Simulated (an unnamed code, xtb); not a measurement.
Molecule: BI, net charge 1, doublet state. SMILES: [B][I+]

Atoms: B1, I2. Bonds: B1-I2.

Optimised bond lengths (Å) and angles (degrees) at several levels: GFN-FF with xtb; GFN1-xTB with xtb; HF/def2-TZVP with the unnamed code; SVWN5/def2-TZVP with the unnamed code; PBE/def2-TZVP with the unnamed code; B3LYP-D3(BJ)/def2-TZVP with the unnamed code; wB97X-V/def2-TZVP with the unnamed code.

| coordinate | GFN-FF | GFN1-xTB | HF/def2-TZVP | SVWN5/def2-TZVP | PBE/def2-TZVP | B3LYP-D3(BJ)/def2-TZVP | wB97X-V/def2-TZVP |
|---|---|---|---|---|---|---|---|
| B1-I2 | 2.189 | 2.026 | 1.965 | 1.953 | 1.970 | 1.967 | 1.956 |
